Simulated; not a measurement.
Correlation energies from several functionals, in hartree. Species: K [Ar] 4s1; Ac3+ [Rn]; N4+ [He] 2s1; N [He] 2s2 2p3; Pd [Kr] 4d10. Calculated with a radial shooting solver on a logarithmic mesh with Libxc functionals: non-relativistic Kohn-Sham, exchange-only LDA, spin-polarised, spherical densities, point nucleus. Every spin shell is full or empty, so the densities are truly spherical. Functionals are evaluated on that one density, not self-consistently.

| functional | K | Ac3+ | N4+ | N | Pd |
|---|---|---|---|---|---|
| PW92 | -1.4867 | -9.1849 | -0.21424 | -0.42459 | -4.3376 |
| PZ | -1.4842 | -9.1961 | -0.21344 | -0.41906 | -4.3355 |
| Wigner | -0.94673 | -4.6731 | -0.11379 | -0.26674 | -2.4549 |
| Chachiyo | -1.4606 | -9.0893 | -0.21061 | -0.41099 | -4.2783 |
| PBE | -0.72852 | -5.4232 | -0.056877 | -0.17708 | -2.4092 |
| PBEsol | -0.84717 | -6.0635 | -0.073688 | -0.21330 | -2.7306 |
| LYP | -0.78070 | -4.7391 | -0.074375 | -0.19167 | -2.3141 |
| P86 | -0.83164 | -6.0948 | -0.065528 | -0.19449 | -2.7305 |
| PW91 | -0.79700 | -5.8187 | -0.069414 | -0.19536 | -2.6025 |
| AM05 | -1.3513 | -8.6705 | -0.18751 | -0.37827 | -4.0333 |
| OP (B88) | -0.75162 | -4.6586 | -0.078100 | -0.19229 | -2.2444 |
| TPSS | -0.73126 | -5.4207 | -0.055072 | -0.18204 | -2.4110 |
| SCAN | -0.72150 | -5.4479 | -0.055917 | -0.17981 | -2.4175 |
| B95 | -0.85230 | -6.7817 | -0.077012 | -0.18921 | -2.9180 |
| Tao-Mo | -0.67292 | -5.3068 | -0.039677 | -0.15083 | -2.3244 |

Run times: 5 timed runs behind this took 0.11 to 0.42 s of wall time each (median 0.2 s), on one thread (processor not recorded).
